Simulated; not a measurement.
U30+, configuration [Kr] 4d10 4f14 5s2. Calculated with a radial shooting solver on a logarithmic mesh with Libxc functionals: non-relativistic Kohn-Sham, LDA (Slater exchange, Perdew-Wang correlation), spin-unpolarised, spherical densities, point nucleus; relativity is left out, which matters for an element this heavy.

Unscreened Slater integrals over Kohn-Sham orbitals (eV).

integral,value
"F0(5s,5s)",36.001
"F0(5s,4f)",44.000
"G3(5s,4f)",4.0744
"F0(5s,4d)",43.617
"G2(5s,4d)",4.3226
"F0(5s,4p)",43.479
"G1(5s,4p)",4.1366
"F0(4f,4f)",73.201
"F2(4f,4f)",38.276
"F4(4f,4f)",24.845
"F6(4f,4f)",18.132
"F0(4f,4d)",70.382
"F2(4f,4d)",35.073
"F4(4f,4d)",22.728
"G1(4f,4d)",37.308
"G3(4f,4d)",25.196
"G5(4f,4d)",18.345
"F0(4f,4p)",69.629
"F2(4f,4p)",34.840
"G2(4f,4p)",27.653
"G4(4f,4p)",20.155
"F0(4d,4d)",68.872
"F2(4d,4d)",35.305
"F4(4d,4d)",23.908
"F0(4d,4p)",68.178
"F2(4d,4p)",35.157
"G1(4d,4p)",43.319
"G3(4d,4p)",27.761
"F0(4p,4p)",67.688
"F2(4p,4p)",35.566

The calculation behind this took 0.11 s on one thread (processor not recorded).
